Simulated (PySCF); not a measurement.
PySCF input:

```python
from pyscf import gto, scf, dft

mol = gto.M(
    atom='''
    Be   -0.28147422    0.00597278    0.16614737
    H     0.98409984   -0.59325155    0.40208507
    H     0.14179705    0.56936044   -1.06667454
    ''',
    basis='def2-tzvpd',
    charge=1,
    spin=1,
    verbose=4,
)

mf = dft.UKS(mol, xc='pw6b95').density_fit(auxbasis='def2-universal-jkfit')
mf.grids.level = 3
mf.conv_tol = 1e-9
mf.max_cycle = 100
mf.max_memory = 1500
mf.kernel()
if not mf.converged:
    mf = mf.newton()
    mf.kernel(mf.make_rdm1())
for _ in range(2):
    mo, _, stable, _ = mf.stability(return_status=True)
    if stable:
        break
    mf.kernel(mf.make_rdm1(mo, mf.mo_occ))
mf.analyze()
```

**Question.** Predict the final energy.

**Answer.** -15.51477 Eh (PW6B95/def2-TZVPD).
